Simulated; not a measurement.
Computed with an electronic-structure code on PBE0-D4/def2-TZVP structures; ΔE is electronic, products minus reactants. CCSD(T)/CBS adds triple-zeta CCSD(T) − MP2 to the extrapolated MP2 energy (def2 sets, frozen cores). This one scheme is used for every species. Functionals use def2-TZVPP. For Ga, Se outer-core shells are correlated without core-valence functions, which leaves a few kJ/mol of doubt a bond. Scalar relativity is left out up to krypton. One conformer a species, not always the lowest.

Reaction (hydrogenolysis of the Se–C bond): `C[Se][GaH][F]` + H₂ → `[F][GaH][SeH]` + CH₄

CCSD(T)/CBS gives -72.6 kJ/mol.

Problem. Another level gave -64.0 kJ/mol. Which?
A. revPBE-D4/def2-TZVPP
B. ωB97X-V/def2-TZVPP
C. MP2/def2-TZVPP
D. B97M-V/def2-TZVPP

Solution. A. revPBE-D4 -64.0, B97M-V -82.6, ωB97X-V -75.9, MP2/def2-TZVPP -69.4 kJ/mol.

Problem. What do rigid-rotor, harmonic-oscillator terms from PBE0-D4/def2-TZVP frequencies (298.15 K, 1 bar) make of the CCSD(T)/CBS value? (Estimate.)

Solution. The program gave: ΔZPE = +12.0 kJ/mol, ΔH = -63.8 kJ/mol, ΔS = 14 J/(mol·K), ΔG = -68.0 kJ/mol.

Largest T1 diagnostic among the species: 0.012.

At CCSD(T), def2-SVP lies −16.4 kJ/mol from the extrapolated value and def2-TZVPP −1.8 kJ/mol. The D4 term adds +9.4 kJ/mol with B3LYP and +5.0 kJ/mol with PBE0; it sums over pairs of atoms, weighted by their polarisabilities, and B3LYP, whose exchange is more repulsive, gets the larger term.

B3LYP here is the variant with VWN-RPA as its local correlation; programs differ in this.

CCSD(T)/CBS has its own doubt, a few kJ/mol and more with outer-core shells, so smaller differences from it don't rank the levels.

Wall-clock times of runs on species here (2 to 8 atoms): revPBE-D4/def2-TZVPP single point (4 runs), 0.1 to 2.1 s each; CCSD(T)/def2-SVP single point (4 runs), 0.1 to 9.5 s each; B97M-V/def2-TZVPP single point (4 runs), 0.15 to 9.5 s each; PBE0-D4/def2-TZVP vibrational analysis (4 runs), 0.15 s to 2.2 min each. They ran on 2 to 4 threads (processor not recorded). The program was a development build.
